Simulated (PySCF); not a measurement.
Someone meant to run M062X/3-21G run with PySCF on CdCl₂, charge -1, doublet, geometry from GFN2-xTB (such geometries of metal compounds can be far from the true shape) (a state made from the parent by changing its charge; the spin is typed, not shown lowest) (all electrons, no relativity).

Input for PySCF:
```python
from pyscf import gto, scf, dft

mol = gto.Mole()
mol.atom = '''
    Cd   -0.475143    0.219844   -0.375642
    Cl    2.110037    0.109058   -1.044692
    Cl   -0.768457   -0.729794    2.105328
'''
mol.basis = '3-21g'
mol.charge = -1
mol.spin = 1
mol.verbose = 4
mol.build()

mf = dft.UKS(mol)
mf.xc = 'm062x'
mf.max_cycle = 4
mf.kernel()
```

Output, abridged:

```
number of shells = 28
number of NR pGTOs = 135
number of NR cGTOs = 62
basis = 3-21g
ecp = {}

******** <class 'pyscf.dft.uks.UKS'> ********
method = UKS
initial guess = minao
damping factor = 0
level_shift factor = 0
DIIS = <class 'pyscf.scf.diis.CDIIS'>
diis_start_cycle = 1
diis_space = 8
diis_damp = 0
SCF conv_tol = 1e-09
SCF conv_tol_grad = None
SCF max_cycles = 4
direct_scf = True
direct_scf_tol = 1e-13
number electrons alpha = 42  beta = 41
XC library pyscf.dft.libxc version 7.1.2
    S. Lehtola, C. Steigemann, M. J. T. Oliveira, and M. A. L. Marques,  SoftwareX 7, 1–5 (2018)
XC functionals = m062x
    Y. Zhao and D. G. Truhlar,  Theor. Chem. Acc. 120, 215 (2008)
    Y. Zhao and D. G. Truhlar,  Theor. Chem. Acc. 120, 215 (2008)
radial grids:
    Treutler-Ahlrichs [JCP 102, 346 (1995); DOI:10.1063/1.469408] (M4) radial grids

becke partition: Becke, JCP 88, 2547 (1988); DOI:10.1063/1.454033
pruning grids: <function nwchem_prune>
grids dens level: 3
symmetrized grids: False
atomic radii adjust function: <function treutler_atomic_radii_adjust>
small_rho_cutoff = 0
Set gradient conv threshold to 3.16228e-05
tot grids = 60152
init E= -6347.24113411463

cycle= 1 E= -6358.64350704096  delta_E= -11.4  |g|= 0.39  |ddm|= 1.21
cycle= 2 E= -6358.65232171332  delta_E= -0.00881  |g|= 0.361  |ddm|= 0.995
cycle= 3 E= -6358.73929653072  delta_E= -0.087  |g|= 0.0409  |ddm|= 0.498
cycle= 4 E= -6358.74071804706  delta_E= -0.00142  |g|= 0.0127  |ddm|= 0.08
SCF not converged.
SCF energy = -6358.74071804706 after 4 cycles  <S^2> = 0.75347136  2S+1 = 2.0034684
```

Q: Why isn't this the intended calculation, and what should change?

A: max_cycle is too small for the SCF. The run doesn't converge: `SCF not converged.`. Mend: leave the default of 50.
```diff
 mf.xc = 'm062x'
-mf.max_cycle = 4
 mf.kernel()
```
The mended run converges to -6358.74110 Eh.
